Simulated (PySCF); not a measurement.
Compound: Cu(IH)(SH), C3H5CuN2S (singlet state).
Bonds: Cu1–C2, Cu1–S11, C2–N3, C2–N6, N3–C4, C4–C5, C5–N6. Hydrogens: H7 on N3; H8 on C4; H9 on C5; H10 on N6; H12 on S11.

Computed, not measured: PBE0-D3(BJ)/def2-SVP geometry optimisation, gas phase in PySCF 2.14.0.

(1) What internal coordinates does the optimisation give?

Answers

(1) 
```
         bond  length (Å)
       Cu1–C2       1.903
      Cu1–S11       2.161
 C2–N3, C2–N6       1.353
 N3–C4, C5–N6       1.378
N3–H7, N6–H10       1.012
        C4–C5       1.359
 C4–H8, C5–H9       1.086
      S11–H12       1.354
```

Bonds in one row agree within 0.01 Å and their mean is given. A selection of angles:
```
      angle  degrees
 C2–Cu1–S11    178.6
  Cu1–C2–N3    128.3
  Cu1–C2–N6    129.2
   N3–C2–N6    102.5
   C2–N3–C4    112.9
   C2–N3–H7    122.0
   C4–N3–H7    125.1
   N3–C4–C5    105.8
   N3–C4–H8    123.3
   C5–C4–H8    130.9
Cu1–S11–H12     93.1
```

Torsions: Cu1–C2–N3–C4 180° (antiperiplanar); Cu1–C2–N6–C5 180° (antiperiplanar); C2–N3–C4–C5 0° (synperiplanar); N3–C4–C5–N6 0° (synperiplanar); C4–C5–N6–C2 0° (synperiplanar). The mirror-image conformer, all signs reversed, is as good.

Cu1 (copper bonded to C and S) is linear (angle 178.6°). The 4 C–N bonds span 1.352 Å (C2–N6) to 1.378 Å (C5–N6), a spread of 0.026 Å. N3 (nitrogen bonded to 2 C and H) is planar (angles 125.1°, 122.0° and 112.9°, sum 360.0°, 0.00 Å off the plane of its three neighbours). The 7 heavy atoms lie in one plane (0.009 Å rms).

Point group: near Cs, missed by 0.14 Å at most; the miss may be what the optimiser left on a soft mode. PBE0-D3(BJ)/def2-SVP frequencies: not computed here.

Run time: the PBE0-D3(BJ)/def2-SVP geometry optimisation behind this (12 atoms in its input) took 4.5 min of wall time on one thread of Intel Xeon at 2.5 GHz, with a peak memory of 0.57 GiB. The host was shared, so the time is rough.
